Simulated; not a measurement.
The gradient vanishes at this geometry of [GeH(SiH3)2]+ (point group Cs).

```xyz
10

Ge    -0.5053     0.0000     0.5753
H     -1.5957     0.0000     1.6854
Si    -1.4215     0.0000    -1.6593
H     -0.2923     0.0000    -2.6235
H     -2.2472    -1.2430    -1.6671
H     -2.2472     1.2430    -1.6671
Si     1.8025     0.0000     1.2896
H      1.8430     0.0000     2.7738
H      2.3318    -1.2382     0.6464
H      2.3318     1.2382     0.6464
```
Charge +1, spin multiplicity 1.

Q: Minimum or saddle, according to PBE-D3(BJ)/def2-TZVP, restricted?

A: First-order saddle, 64i cm⁻¹ (smaller imaginary values count as noise). Modes (cm⁻¹): 64i, 15i, 74, 244, 280, 346, 374, 418, 514, 525, 650, 774 (the lowest ones). The lowest imaginary mode moves mainly H10, H9, H8. Stepping along it and relaxing lowers the energy by 0.16 kcal/mol: the bonds are kept, in a shape that is trigonal planar (that point against this one: another conformation, H–Si–Ge–Si torsions 14/15/104/105/138/139° against 0/58/121/180°), and the point group is then C2 (minimum). The finite-difference Hessian keeps the D3 coordination weights fixed.
